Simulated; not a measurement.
C3H6ClNSi (`C=C/C(Cl)=N/[SiH3]`). Charge 0, multiplicity 1.

Z-matrix (Å, degrees):
```
Si
N 1 1.742
H 1 1.481 2 107.2
H 1 1.486 2 110.2 3 119.2
H 1 1.486 2 110.2 3 -119.2
C 2 1.244 1 128.8 3 179.8
C 6 1.462 2 123.6 1 -180.0
Cl 6 1.796 2 121.9 1 0.0
C 7 1.327 6 126.3 2 179.9
H 7 1.085 6 112.3 2 -0.0
H 9 1.083 7 120.5 6 180.0
H 9 1.083 7 121.7 6 0.0
```

**Question.** What are the harmonic wavenumbers in cm⁻¹ at PBE0-D4/def2-TZVP (finite differences of forces, unscaled)? (Best estimate.)

**Answer.** The program gave: 72, 89, 116, 194, 249, 407, 473, 502, 512, 689, 713, 764, 816, 925, 946, 957, 972, 999, 1025, 1168, 1307, 1434, 1702, 1780, 2226, 2232, 2254, 3173, 3199, 3268.

**Question.** Is this a minimum?

**Answer.** Yes, all 30 modes are real.

**Question.** Give the ideal-gas thermochemistry at 298.15 K and 1 bar (rigid rotor, harmonic oscillator; point group Cs, symmetry number 1).

**Answer.** Zero-point energy 210.3 kJ/mol; H(298) − E = 233.3 kJ/mol; entropy 368.7 J/(mol·K), of which translation 168.5, rotation 118.2, vibration 82.0; G(298) − E = 123.4 kJ/mol. Modes under 100 cm⁻¹ are hindered rotations or soft bends, so the harmonic entropy is rough.

Wall-clock times of runs on this molecule (12 atoms): PBE0-D4/def2-TZVP relaxation, 69 s; PBE0-D4/def2-TZVP vibrational analysis, 4.5 min. They ran on 4 threads of Arm Neoverse V1. The hosts were shared, and the program was a development build.
